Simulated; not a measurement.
These are the eigenvalues of the occupied orbitals of an atom or ion with whole-number occupations (hartree). Method: scalar-relativistic Kohn-Sham, LDA (Slater exchange, VWN5 correlation), spin-polarised, spherical densities, finite nucleus; Fermi nuclear charge, rms radius of each element as measured or else 0.836 A^(1/3) + 0.57 fm; computed with a radial shooting solver on a logarithmic mesh with Libxc functionals.

orbital  eigenvalue
1s up     -4371.970
1s down   -4371.969
2s up     -821.9418
2s down   -821.9409
2p up     -681.2996
2p down   -681.2987
3s up     -209.1567
3s down   -209.1451
3p up     -170.1997
3p down   -170.1877
3d up     -136.7801
3d down   -136.7705
4s up     -54.48086
4s down   -54.47191
4p up     -41.74932
4p down   -41.74098
4d up     -29.08419
4d down   -29.07507
4f up     -15.72380
4f down   -15.71118
5s up     -13.09640
5s down   -13.05609
5p up      -9.12136
5p down    -9.07014
5d up      -4.97705
5d down    -4.91495
6s up      -2.90607
6s down    -2.84251
6p up      -1.90174
6p down    -1.84834
5f up      -1.23747
7s up      -0.91484

Which element is it, and in what charge state? The configuration may be excited. Open shells, if any, are filled with parallel spins first.

Answer. Z = 93, neptunium, charge +3: Np3+ in [Rn] 5f3 7s1. The list shows which subshells hold electrons but not how many an open one holds; the 1s level, -4372 hartree, gives Z - s = 93.5 by -(Z - s)^2/2, which with screening and relativity narrows Z to a few neighbours, and the depths of the outer levels then fix element, charge and occupations together.

The run behind this took 0.35 s of wall time on one thread (processor not recorded).
